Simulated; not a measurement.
Species: the fermium ion Fm83+. Configuration: [Ne] 3s2 3p5.

Calculated with a radial shooting solver on a logarithmic mesh with Libxc functionals: scalar-relativistic Kohn-Sham, PBE, spin-polarised, spherical densities, finite nucleus; open shells are filled with parallel spins first (spin-orbit coupling, left out, can overturn this in heavy ions); Fermi nuclear charge, rms radius 5.89 fm (estimated from 0.836 A^(1/3) + 0.57 fm).

Energy parts (eV):
total: -693442.70
kinetic: 894758.94
electron-nucleus: -1636766.68
Hartree: 55608.82
exchange-correlation: -7043.78

Orbitals (lengths in bohr, moments of r in powers of bohr):
| orbital | occ. | eigenvalue (eV) | <r> |
|---|---|---|---|
| 1s up | 1 | -150460.2 | 0.01200 |
| 1s down | 1 | -150454.7 | 0.01200 |
| 2s up | 1 | -35218.95 | 0.04995 |
| 2s down | 1 | -35215.27 | 0.04995 |
| 2p up | 3 | -29830.90 | 0.04760 |
| 2p down | 3 | -29825.69 | 0.04760 |
| 3s up | 1 | -13898.46 | 0.1233 |
| 3s down | 1 | -13884.34 | 0.1233 |
| 3p up | 3 | -12364.80 | 0.1268 |
| 3p down | 2 | -12350.85 | 0.1268 |
| 3d up | 0 | -11414.86 | 0.1137 |
| 3d down | 0 | -11403.15 | 0.1137 |
| 4s up | 0 | -7284.541 | 0.2335 |
| 4s down | 0 | -7279.244 | 0.2336 |

The highest occupied level is 3p down at -12350.9 eV. The density falls to 0.001 e/bohr^3 at r = 0.42 bohr.

Cost: the calculation behind this took 0.13 s of wall time on one thread (processor not recorded).
